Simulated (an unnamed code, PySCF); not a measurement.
Here is a job for PySCF.
```python
from pyscf import gto, scf, dft

mol = gto.Mole()
mol.atom = '''
    C     1.308612   -0.668082    0.052672
    C    -0.002269   -0.005917   -0.173843
    C    -1.270293   -0.627103    0.294917
    O     0.060232    1.371573   -0.290969
    H     1.538362   -0.772410    1.120951
    H     1.312213   -1.666400   -0.383086
    H     2.095429   -0.073487   -0.403560
    H    -2.131528   -0.199102   -0.221686
    H    -1.429941   -0.487379    1.374245
    H    -1.249572   -1.697379    0.103190
    H    -0.833119    1.730179   -0.304772
'''
mol.basis = 'def2-svp'
mol.charge = 0
mol.spin = 1
mol.verbose = 3
mol.build()

mf = dft.UKS(mol)
mf.xc = 'b3lyp5'
mf.grids.atom_grid = (99, 590)
mf.grids.prune = None
mf.kernel()
```

Problem. Give the equivalent unnamed-code input.

Solution. Several could match; the one computed here: 
Unnamed-code input:
```yaml
crystal:
  periodic: [false, false, false]
  atoms:
    - {symbol: C, position_ang: [1.30861165, -0.66808246, 0.05267166]}
    - {symbol: C, position_ang: [-0.00226890, -0.00591686, -0.17384347]}
    - {symbol: C, position_ang: [-1.27029302, -0.62710254, 0.29491680]}
    - {symbol: O, position_ang: [0.06023236, 1.37157344, -0.29096905]}
    - {symbol: H, position_ang: [1.53836213, -0.77241003, 1.12095110]}
    - {symbol: H, position_ang: [1.31221258, -1.66639962, -0.38308611]}
    - {symbol: H, position_ang: [2.09542902, -0.07348666, -0.40356032]}
    - {symbol: H, position_ang: [-2.13152788, -0.19910151, -0.22168556]}
    - {symbol: H, position_ang: [-1.42994138, -0.48737857, 1.37424529]}
    - {symbol: H, position_ang: [-1.24957241, -1.69737896, 0.10318956]}
    - {symbol: H, position_ang: [-0.83311926, 1.73017914, -0.30477162]}
basis:
  gaussian:
    orbitals: def2-SVP
hamiltonian:
  xc: b3lyp5
magnetization: {spin_polarized: true, initial_magnetization: 1}
accuracy: high
```

Both were run: PySCF gave -193.438557 Eh and the unnamed code -193.438557 Eh, 0.000 mEh apart.
